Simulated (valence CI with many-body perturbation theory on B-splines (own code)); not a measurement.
The numbers below are computed, except where a source is named.
**Basis-set convergence for Md⁸⁸⁺**

Level of theory: valence CI with perturbative core correlation (CI+MBPT): three valence electrons over a frozen Dirac-Fock core [Ne], radial functions for each j: 9 s, 9 p, 8 d, 6 f, 3 g, 1 h, with the one-electron correlation potential Σ1, the two-electron term Σ2, the three-electron term Σ3, Breit, model QED; selected CI, second order for the rest, scaled by the run's own slope (own B-spline code, finite nucleus).

The last digits are not significant, and no measured levels were compared; by estimate large intervals hold to a few tenths of a per cent, small ones and those within an open d or f shell to about a per cent.

The reference run has the lowest level (3s^2 3p1/2) J=1/2 and an ionisation energy of 14785.3 eV. Its largest variational space holds 8377 state functions.

Levels are named by their leading jj configuration (3d3/2^4 stands for four electrons in 3d with j = 3/2), which in mixed levels can hold well under half, so a name can repeat and another be missing. Letters in brackets count levels of one name in rising energy.

Changed runs:
A. basis 6 s, 6 p, 5 d, 3 f, 1 g
B. basis 5 s, 5 p, 4 d, 2 f

Excitation energies of the reference run in cm⁻¹, and shifts in cm⁻¹:

```csv
Level,Reference,A,B
(3s 3p1/2^2) J=1/2,2305990,-79,-167
(3s^2 3p3/2) J=3/2,13801000,-28,-137
(3s 3p1/2 3p3/2) J=3/2 [a],15707700,-233,-792
(3s 3p1/2 3p3/2) J=5/2,15936800,+7.6,-181
(3s 3p1/2 3p3/2) J=3/2 [b],16111200,-16,-197
(3s 3p1/2 3p3/2) J=1/2,16302300,+0.7,-38
(3s^2 3d3/2) J=3/2,16696500,+303,+912
(3s 3p1/2 3d3/2) J=3/2 [a],18206700,-136,-564
(3s 3p1/2 3d3/2) J=5/2,18454800,+143,+133
(3p1/2^2 3p3/2) J=3/2,18467400,-94,-295
(3s 3p1/2 3d3/2) J=1/2,18807300,+236,+475
(3s 3p1/2 3d3/2) J=3/2 [b],18980300,+235,+773
Ionisation energy (eV),14785.3,-0.021,-0.087
```

Run times: 3 timed runs behind this took 9.4 to 16 s of wall time each, on one thread of Arm Neoverse V1. The hosts were shared with other jobs, which can slow a run.
